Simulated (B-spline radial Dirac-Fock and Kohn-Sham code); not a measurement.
**Scattering functions of B⁺**

System: boron as B⁺, [He] 2s1 2p1 (an excited configuration).

Calculated with a radial finite-basis atomic code, using configuration-average Dirac-Fock orbitals. f₀ is the Fourier transform of the spherical electron density, S the Waller-Hartree incoherent function, and s = sin θ/λ.

```tsv
s (Å⁻¹)	f₀	S
0	4.000	0.000
0.05	3.857	0.242
0.1	3.488	0.804
0.15	3.027	1.384
0.2	2.595	1.813
0.25	2.252	2.085
0.3	2.004	2.262
0.35	1.832	2.395
0.4	1.710	2.514
0.45	1.617	2.628
0.5	1.540	2.741
0.6	1.402	2.959
0.7	1.268	3.159
0.8	1.136	3.333
0.9	1.008	3.480
1	0.887	3.599
1.1	0.778	3.693
1.2	0.679	3.767
1.4	0.516	3.866
1.6	0.391	3.923
1.8	0.299	3.955
2	0.229	3.974
2.5	0.124	3.992
3	0.071	3.997
3.5	0.043	3.999
4	0.027	4.000
5	0.012	4.000
6	0.006	4.000
```

f₀ starts at the number of electrons, 4, and has fallen to half at s ≈ 0.30 Å⁻¹. The sum of ⟨r²⟩ over the electrons is 8.083 bohr².
